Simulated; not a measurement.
`O=C1C[SiH]1[SiH3]` → `O[SiH]1C=C1[SiH3]`  (isomerisation)

Program: an electronic-structure code. Geometries: PBE0-D4/def2-TZVP. ΔE: electronic, gas phase. CCSD(T)/CBS adds triple-zeta CCSD(T) − MP2 to the extrapolated MP2 energy (def2 sets, frozen cores). DFT in def2-TZVPP. B3LYP here is the variant with VWN-RPA as its local correlation; programs differ in this. Each species was taken in one conformer, which may not be the lowest.

`O=C1C[SiH]1[SiH3]`:

Cartesian coordinates in Å:
```
O -2.394 -1.252 1.158
C -1.572 -0.794 0.431
C -1.509 0.170 -0.709
Si 0.149 -0.708 -0.351
Si 1.861 0.591 0.536
H -1.568 1.218 -0.414
H -2.132 -0.056 -1.574
H 0.515 -1.803 -1.285
H 1.235 1.624 1.402
H 2.777 -0.251 1.347
H 2.638 1.261 -0.541
```

`O[SiH]1C=C1[SiH3]`:

Cartesian coordinates in Å:
```
O -0.673 -2.677 -0.408
Si -0.431 -1.190 -1.052
C 1.063 -0.231 -0.891
C 0.073 0.270 -0.112
Si -0.111 1.665 1.085
H -0.166 -2.906 0.373
H -1.323 -1.137 -2.221
H 2.095 0.074 -1.035
H 1.146 2.454 1.199
H -1.211 2.560 0.639
H -0.462 1.117 2.422
```

```tsv
level	ΔE (kJ/mol)	difference from CCSD(T)/CBS
PBE0-D4	-142.3	32.8
B3LYP-D4	-153.2	21.9
ωB97X-V	-157.2	17.9
ωB97M-V	-170.0	5.1
PBE	-118.0	57.1
PBE0	-141.5	33.6
B3LYP	-151.6	23.5
HF/def2-TZVPP	-196.7	-21.6
MP2/def2-QZVPP	-190.2	-15.1
CCSD/CBS(def2)	-182.2	-7.1
CCSD(T)/CBS	-175.1	0
```

Largest T1 diagnostic among the species: 0.017.

From PBE to PBE0 (25 % exact exchange), in def2-TZVPP and without D4, ΔE moves by −23.5 kJ/mol. In def2-TZVPP, CCSD(T) changes the Hartree–Fock value by +30.0 kJ/mol (the triples alone add +7.1 kJ/mol) and MP2 changes it by +11.9 kJ/mol.

CCSD(T)/CBS has its own doubt, a few kJ/mol and more with outer-core shells, so smaller differences from it don't rank the levels.

Wall times of runs on species here (11 atoms): PBE0-D4/def2-TZVPP single point (2 runs), 3.7 to 3.8 s each; wB97X-V/def2-TZVPP single point (2 runs), 7.5 to 9.5 s each; B97M-V/def2-TZVPP single point, 11 s; MP2/def2-QZVPP single point (2 runs), 25 to 26 s each; PBE0-D4/def2-TZVP relaxation (2 runs), 30 to 78 s each; PBE0-D4/def2-TZVP vibrational analysis, 2.8 min. They ran on 4 threads of Arm Neoverse V1 or Arm Neoverse V2 (where recorded). Some hosts were shared, and the program was a development build.
